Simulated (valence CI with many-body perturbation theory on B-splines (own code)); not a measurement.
## Forbidden lines of Cn105+

Computed by configuration interaction combined with many-body perturbation theory (CI+MBPT): five valence electrons over a frozen Dirac-Fock core [He], a basis of 9 s, 9 p, 8 d, 6 f, 3 g, 1 h functions for each j, with the one-electron correlation potential Σ1, the two-electron term Σ2, the three-electron term Σ3, Breit, model QED; selected CI, second order for the rest (own B-spline code, finite nucleus).

No measured spectrum was set against this ion. As an estimate, large intervals hold to a few tenths of a per cent, small ones and those within an open d or f shell to about a per cent. Among the levels kept, up to 1700 cm⁻¹ of a level comes from second order outside the variational space, and about a tenth of that is noise between levels of different J, which matters for small intervals. The start configuration was taken from a lighter ion of the sequence.

Lines 1 to 50 of 64 in falling wavelength, among levels below 2510.7 Ry, chosen from the decays that carry over 1 % of a level's rate. Wavelengths and rates use the calculated energies. Electric multipoles are in the length gauge, E1 and E2 with the static RPA response of the core. Weak lines are less certain than strong ones. Lines between different terms over intervals too small for the method are left out, as are lines whose strength nearly cancels. The highest levels of a list are the least certain.

Levels are named by their leading jj configuration (3d3/2^4 stands for four electrons in 3d with j = 3/2), which in mixed levels can hold well under half, so a name can repeat and another be missing. Letters in brackets count levels of one name in rising energy.

| λ vac (nm) | Upper | Lower | Type | A (s⁻¹) | Branch % |
| --- | --- | --- | --- | --- | --- |
| 0.1114 | (2s^2 2p1/2 2p3/2^2) J=3/2 | (2s^2 2p1/2^2 2p3/2) J=3/2 | M1 | 1.04e+13 | 98.8 |
| 0.1114 | (2s^2 2p1/2 2p3/2^2) J=3/2 | (2s^2 2p1/2^2 2p3/2) J=3/2 | E2 | 1.29e+11 | 1.2 |
| 0.1113 | (2s^2 2p1/2 2p3/2^2) J=5/2 | (2s^2 2p1/2^2 2p3/2) J=3/2 | M1 | 1.72e+12 | 79.5 |
| 0.1113 | (2s^2 2p1/2 2p3/2^2) J=5/2 | (2s^2 2p1/2^2 2p3/2) J=3/2 | E2 | 4.44e+11 | 20.5 |
| 0.1110 | (2s^2 2p1/2 2p3/2 3p3/2) J=5/2 [a] | (2s^2 2p1/2^2 3p3/2) J=3/2 | M1 | 6.47e+12 | 3.6 |
| 0.1109 | (2s^2 2p1/2 2p3/2 3p3/2) J=1/2 [a] | (2s^2 2p1/2^2 3p3/2) J=3/2 | M1 | 4.78e+12 | 2.7 |
| 0.1109 | (2s^2 2p1/2 2p3/2 3p1/2) J=1/2 | (2s^2 2p1/2^2 3p1/2) J=1/2 | M1 | 7.04e+12 | 24.4 |
| 0.1109 | (2s^2 2p1/2 2p3/2 3p3/2) J=3/2 [a] | (2s^2 2p1/2^2 3p3/2) J=3/2 | M1 | 2.44e+12 | 1.4 |
| 0.1109 | (2s^2 2p1/2 2p3/2 3p1/2) J=3/2 [a] | (2s^2 2p1/2^2 3p1/2) J=1/2 | M1 | 4.84e+12 | 15.7 |
| 0.1106 | (2s^2 2p3/2^3) J=3/2 | (2s^2 2p1/2 2p3/2^2) J=1/2 | M1 | 2.64e+12 | 8.4 |
| 0.1104 | (2s^2 2p1/2 2p3/2 3p3/2) J=3/2 [b] | (2s^2 2p1/2^2 3p3/2) J=3/2 | M1 | 4.64e+12 | 2.6 |
| 0.1101 | (2s^2 2p1/2 2p3/2^2) J=1/2 | (2s^2 2p1/2^2 2p3/2) J=3/2 | M1 | 5.34e+12 | 94.1 |
| 0.1101 | (2s^2 2p1/2 2p3/2^2) J=1/2 | (2s^2 2p1/2^2 2p3/2) J=3/2 | E2 | 3.34e+11 | 5.9 |
| 0.1099 | (2s^2 2p1/2 2p3/2 3p3/2) J=1/2 [b] | (2s^2 2p1/2^2 3p3/2) J=3/2 | M1 | 2.32e+12 | 1.1 |
| 0.1095 | (2s^2 2p3/2^3) J=3/2 | (2s^2 2p1/2 2p3/2^2) J=5/2 | M1 | 2.72e+12 | 8.6 |
| 0.1095 | (2s^2 2p3/2^3) J=3/2 | (2s^2 2p1/2 2p3/2^2) J=5/2 | E2 | 7.16e+11 | 2.3 |
| 0.1094 | (2s^2 2p3/2^3) J=3/2 | (2s^2 2p1/2 2p3/2^2) J=3/2 | M1 | 1.08e+13 | 34.1 |
| 0.1064 | (2s^2 2p1/2^2 4f5/2) J=5/2 | (2s^2 2p1/2^2 3p1/2) J=1/2 | E2 | 2.11e+13 | 1.1 |
| 0.06489 | (2s^2 2p1/2 2p3/2 3p1/2) J=1/2 | (2s^2 2p1/2 2p3/2^2) J=1/2 | M1 | 1.70e+12 | 5.9 |
| 0.06489 | (2s^2 2p1/2 2p3/2 3p1/2) J=3/2 [a] | (2s^2 2p1/2 2p3/2^2) J=1/2 | E2 | 2.29e+12 | 7.4 |
| 0.06489 | (2s^2 2p1/2 2p3/2 3p1/2) J=3/2 [a] | (2s^2 2p1/2 2p3/2^2) J=1/2 | M1 | 9.71e+11 | 3.1 |
| 0.06487 | (2s^2 2p1/2 2p3/2 3p1/2) J=5/2 | (2s^2 2p1/2 2p3/2^2) J=1/2 | E2 | 5.36e+12 | 18.5 |
| 0.06462 | (2s^2 2p1/2^2 3p1/2) J=1/2 | (2s^2 2p1/2^2 2p3/2) J=3/2 | E2 | 2.75e+13 | 84.2 |
| 0.06462 | (2s^2 2p1/2^2 3p1/2) J=1/2 | (2s^2 2p1/2^2 2p3/2) J=3/2 | M1 | 5.09e+12 | 15.6 |
| 0.06450 | (2s^2 2p1/2 2p3/2 3p1/2) J=1/2 | (2s^2 2p1/2 2p3/2^2) J=5/2 | E2 | 5.55e+12 | 19.3 |
| 0.06450 | (2s^2 2p1/2 2p3/2 3p1/2) J=3/2 [a] | (2s^2 2p1/2 2p3/2^2) J=5/2 | M1 | 3.31e+12 | 10.7 |
| 0.06450 | (2s^2 2p1/2 2p3/2 3p1/2) J=3/2 [a] | (2s^2 2p1/2 2p3/2^2) J=5/2 | E2 | 6.06e+11 | 2.0 |
| 0.06448 | (2s^2 2p1/2 2p3/2 3p1/2) J=5/2 | (2s^2 2p1/2 2p3/2^2) J=5/2 | E2 | 1.55e+13 | 53.3 |
| 0.06448 | (2s^2 2p1/2 2p3/2 3p1/2) J=5/2 | (2s^2 2p1/2 2p3/2^2) J=5/2 | M1 | 2.42e+12 | 8.3 |
| 0.06446 | (2s^2 2p1/2 2p3/2 3p1/2) J=1/2 | (2s^2 2p1/2 2p3/2^2) J=3/2 | E2 | 8.34e+12 | 28.9 |
| 0.06446 | (2s^2 2p1/2 2p3/2 3p1/2) J=1/2 | (2s^2 2p1/2 2p3/2^2) J=3/2 | M1 | 4.33e+12 | 15.0 |
| 0.06446 | (2s^2 2p1/2 2p3/2 3p1/2) J=3/2 [a] | (2s^2 2p1/2 2p3/2^2) J=3/2 | E2 | 1.56e+13 | 50.5 |
| 0.06445 | (2s^2 2p1/2 2p3/2 3p1/2) J=5/2 | (2s^2 2p1/2 2p3/2^2) J=3/2 | E2 | 3.87e+12 | 13.3 |
| 0.06441 | (2s^2 2p1/2 2p3/2 3p1/2) J=3/2 [b] | (2s^2 2p1/2 2p3/2^2) J=1/2 | E2 | 2.17e+12 | 1.7 |
| 0.06419 | (2s^2 2p1/2^2 4p3/2) J=3/2 | (2s^2 2p1/2 2p3/2^2) J=5/2 | E2 | 5.18e+12 | 2.8 |
| 0.06402 | (2s^2 2p1/2 2p3/2 3p1/2) J=3/2 [b] | (2s^2 2p1/2 2p3/2^2) J=5/2 | E2 | 9.74e+12 | 7.7 |
| 0.06399 | (2s^2 2p1/2 2p3/2 3p1/2) J=3/2 [b] | (2s^2 2p1/2 2p3/2^2) J=3/2 | E2 | 1.71e+12 | 1.4 |
| 0.06399 | (2s^2 2p1/2 2p3/2 3p1/2) J=3/2 [b] | (2s^2 2p1/2 2p3/2^2) J=3/2 | M1 | 1.64e+12 | 1.3 |
| 0.05522 | (2s^2 2p1/2 2p3/2 3p3/2) J=3/2 [b] | (2s^2 2p1/2 2p3/2^2) J=1/2 | E2 | 7.00e+12 | 4.0 |
| 0.05521 | (2s^2 2p1/2 2p3/2 3p3/2) J=5/2 [b] | (2s^2 2p1/2 2p3/2^2) J=1/2 | E2 | 7.07e+12 | 3.9 |
| 0.05515 | (2s^2 2p1/2^2 3p3/2) J=3/2 | (2s^2 2p1/2^2 2p3/2) J=3/2 | E2 | 1.76e+13 | 10.4 |
| 0.05508 | (2s^2 2p1/2 2p3/2 3p3/2) J=5/2 [a] | (2s^2 2p1/2 2p3/2^2) J=5/2 | E2 | 2.81e+12 | 1.6 |
| 0.05507 | (2s^2 2p1/2 2p3/2 3p3/2) J=1/2 [a] | (2s^2 2p1/2 2p3/2^2) J=5/2 | E2 | 4.50e+12 | 2.5 |
| 0.05507 | (2s^2 2p1/2 2p3/2 3p3/2) J=7/2 | (2s^2 2p1/2 2p3/2^2) J=5/2 | E2 | 1.27e+13 | 7.1 |
| 0.05507 | (2s^2 2p1/2 2p3/2 3p3/2) J=3/2 [a] | (2s^2 2p1/2 2p3/2^2) J=5/2 | E2 | 9.75e+12 | 5.4 |
| 0.05505 | (2s^2 2p1/2 2p3/2 3p3/2) J=5/2 [a] | (2s^2 2p1/2 2p3/2^2) J=3/2 | E2 | 1.13e+13 | 6.4 |
| 0.05504 | (2s^2 2p1/2 2p3/2 3p3/2) J=1/2 [a] | (2s^2 2p1/2 2p3/2^2) J=3/2 | E2 | 9.73e+12 | 5.4 |
| 0.05504 | (2s^2 2p1/2 2p3/2 3p3/2) J=3/2 [a] | (2s^2 2p1/2 2p3/2^2) J=3/2 | E2 | 4.24e+12 | 2.3 |
| 0.05481 | (2s^2 2p1/2 2p3/2 3p3/2) J=1/2 [b] | (2s^2 2p1/2 2p3/2^2) J=5/2 | E2 | 2.26e+13 | 10.6 |
| 0.05478 | (2s^2 2p1/2 2p3/2 3p3/2) J=1/2 [b] | (2s^2 2p1/2 2p3/2^2) J=3/2 | E2 | 1.31e+13 | 6.1 |

The run behind this took 3 min of wall time on one thread of AMD EPYC 7R43 (Zen 3). The host was shared with other jobs, which can slow a run.
